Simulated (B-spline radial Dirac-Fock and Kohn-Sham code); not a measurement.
**Compton profile of Bk⁵⁺**

System: berkelium as Bk⁵⁺ in the configuration [Rn] 5f6, inside a Watson sphere of charge -5 and radius 2.4 Å (a model of the Madelung potential; inside it an electron's potential energy is raised by 30.0 eV).

Calculated with a radial B-spline solver, using the impulse approximation on Dirac-Fock orbitals of the configuration average with a finite nucleus. pz is in atomic units of momentum; subshell profiles are per electron, for a selection of subshells; open shells are spread over both j values by their weights.

```
  pz  J total   J 2p3/2   J 3p3/2   J 4f7/2   J 6p3/2
0.78    8.079    0.0143    0.0355    0.0433     0.297
 1.1    7.277    0.0143    0.0355    0.0433     0.206
 1.5    6.333    0.0143    0.0355    0.0433    0.0973
 2.2    5.249    0.0143    0.0354    0.0433    0.0250
 3.1    4.151    0.0143    0.0352    0.0433    0.0207
 4.3    2.927    0.0143    0.0347    0.0427   0.00849
 6.1    2.073    0.0143    0.0328    0.0397   0.00226
 8.6    1.452    0.0142    0.0277    0.0306   0.00156
  12   0.8675    0.0138    0.0181    0.0166  0.000308
  17   0.4637    0.0127   0.00691   0.00521  0.000216
  24   0.2292    0.0102   0.00188  0.000923  5.41e-05
  34   0.1015   0.00628   0.00152  8.99e-05  1.64e-05
  48  0.04113   0.00262  0.000902  5.44e-06  1.18e-05
  67  0.01645  0.000743  0.000271    < 1e-6  3.73e-06
```

Question: What is the peak value J(0), and which subshell contributes most to it?

Answer: J(0) = 8.952. The 6p3/2 subshell gives the largest part, 16 %.

Mean momentum ⟨p⟩ by subshell (a.u.): 1s1/2 124, 2s1/2 43.9, 2p1/2 56.7, 2p3/2 44.0, 3s1/2 21.5, 3p1/2 25.6, 3p3/2 21.8, 3d3/2 26.2, 3d5/2 25.1, 4s1/2 11.6, 4p1/2 13.0, 4p3/2 11.5, 4d3/2 13.0, 4d5/2 12.5, 4f5/2 13.8, 4f7/2 13.6, 5s1/2 5.92, 5p1/2 6.39, 5p3/2 5.66, 5d3/2 5.81, 5d5/2 5.60, 5f5/2 4.80, 5f7/2 4.70, 6s1/2 2.65, 6p1/2 2.75, 6p3/2 2.38.
